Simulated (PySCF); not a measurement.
CH8O3Si2. Atoms are numbered in the order given.

```xyz
14

O     -0.3582     1.6106     0.9949
C     -0.5714     0.6061    -0.0062
Si    -2.1282    -0.3506     0.4926
Si     0.9637    -0.4511    -0.1813
O      2.1659     0.6947     0.0278
O      0.9351    -1.1213    -1.6995
H      0.5542     1.9215     0.8808
H     -0.7695     1.0475    -1.0114
H     -1.9148    -1.0240     1.8083
H     -2.4186    -1.3894    -0.5439
H     -3.2913     0.5771     0.6056
H      1.1463    -1.5230     0.8451
H      3.0202     0.4134     0.3729
H      1.4637    -1.9098    -1.8632
```

Coordinates come from a r2SCAN-D4/def2-SVP optimisation. The structure was generated by enumeration; whether it is a known compound was not checked. One conformer was computed; it need not be the lowest.

Computed with PySCF with B3LYP/def2-TZVP.

ESP charges are fitted to the potential on shells at 1.4 to 2.0 van der Waals radii. Atomic charges (e):

```
atom    IAO  Mulliken  meta-Löwdin  Löwdin  ESP fit
----  -----  --------  -----------  ------  -------
O1    -0.56     -0.47        -0.54   -0.03    -0.56
C2    -0.49     -0.05        -0.36   -0.54    -0.02
Si3    0.66      0.23         0.52    0.28     0.16
Si4    1.33      0.57         1.19    0.04     0.68
O5    -0.80     -0.56        -0.76   -0.13    -0.67
O6    -0.80     -0.52        -0.75   -0.11    -0.68
H7     0.36      0.31         0.34    0.17     0.39
H8     0.14      0.08         0.11    0.15     0.14
H9    -0.13     -0.05        -0.10   -0.04    -0.04
H10   -0.13     -0.06        -0.10   -0.04    -0.07
H11   -0.12     -0.05        -0.09   -0.04    -0.03
H12   -0.19     -0.08        -0.15   -0.05    -0.14
H13    0.37      0.32         0.35    0.17     0.42
H14    0.37      0.32         0.35    0.18     0.43
```

Problem. Give the Mayer and Wiberg (Löwdin basis) orders of the bonds. (Estimate from the structure and the level; the computed values follow.)

Solution. 
```
bond     Mayer  Wiberg
-------  -----  ------
O1–C2     0.94    1.53
C2–Si3    0.95    1.13
C2–Si4    0.98    1.07
Si4–O5    1.13    1.61
Si4–O6    1.20    1.67
O1–H7     0.88    1.00
C2–H8     0.89    0.81
Si3–H9    0.95    0.95
Si3–H10   0.94    0.95
Si3–H11   0.95    0.95
Si4–H12   0.92    0.90
O5–H13    0.88    1.03
O6–H14    0.88    1.02
```
